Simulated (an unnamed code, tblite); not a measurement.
Complexes of Ru with 6 d electrons: gap (eV) at several levels, gas phase, relaxed structures; the unnamed code, xTB through tblite. Core potentials for Ru in the def2 sets, no spin–orbit coupling. Singlets are spin-restricted. Names give formal oxidation states. A dash marks a value that wasn't run or was left out as unsound. The structures are stationary points that may keep the symmetry of their start. Remarks come from the PBE and PBE0 runs and from stability tests at other levels; not every state was tested.

| species | state | geometry | GFN1-xTB | GFN2-xTB | PBE-D4/def2-SVP | PBE-D4/def2-TZVP | PBE0-D4/def2-SVP | PBE0-D4/def2-TZVP | remarks |
| --- | --- | --- | --- | --- | --- | --- | --- | --- | --- |
| RuCp2 (C10H10Ru) | singlet | PBE-D4/def2-SVP | 2.72 | 2.45 | 3.97 | 3.92 | 6.43 | 6.40 | – |
| Ru(C5H4NH2)2 (C10H12N2Ru) | singlet | PBE-D4/def2-SVP | 2.69 | 2.26 | 3.59 | 3.57 | 6.00 | 5.94 | – |
| Ru(C5H4vinyl)2 (C14H14Ru) | singlet | PBE0-D4/def2-SVP | 2.26 | 1.97 | 3.32 | – | 5.53 | – | restricted SCF unstable in HF |
| Ru(C5H4Me)(CO)2(COMe) (C10H10O3Ru) | singlet | PBE-D4/def2-SVP | 2.77 | 2.67 | 2.99 | 2.98 | 5.02 | 5.00 | – |
| RuCp(CO)2Et (C9H10O2Ru) | singlet | PBE-D4/def2-SVP | 3.13 | 2.83 | 3.80 | 3.76 | 5.83 | 5.78 | – |
| cis-Ru(CN)2(CO)4 (RuC6N2O4) | singlet | PBE-D4/def2-SVP | 3.21 | 2.57 | 3.73 | 3.75 | 6.01 | 6.00 | – |
| Ru(C5H4Me)(CO)2(SH) (C8H8O2RuS) | singlet | PBE-D4/def2-SVP | 2.04 | 1.81 | 2.27 | 2.32 | 4.34 | 4.38 | – |
| trans-Ru(SiCl3)2(CO)4 (Si2RuC4Cl6O4) | singlet | r2SCAN-D4/def2-SVP | 2.64 | 2.33 | 3.17 | 3.19 | 5.16 | 5.16 | – |
| cis-RuBr2(CO)4 (RuC4Br2O4) | singlet | PBE-D4/def2-SVP | 2.22 | 1.78 | 2.64 | 2.72 | 4.69 | 4.77 | – |
| RuCp(cyclohexadienyl) (C11H12Ru) | singlet | PBE-D4/def2-SVP | 2.75 | 2.40 | 3.76 | 3.71 | 5.95 | 5.88 | no other spin run |

Over the 9 species that have every level, the mean is 2.69 at GFN1-xTB, 2.34 at GFN2-xTB, 3.32 at PBE-D4/def2-SVP, 3.32 at PBE-D4/def2-TZVP, 5.49 at PBE0-D4/def2-SVP, 5.48 at PBE0-D4/def2-TZVP. Orbital gaps grow with the share of exact exchange and aren't one observable across functionals.

Timing: PBE0-D4/def2-SVP relaxation in the unnamed code (29 atoms), 2.3 min on 4 threads. The times give a sense of scale. The hosts were shared with other jobs. The unnamed code was a development build.
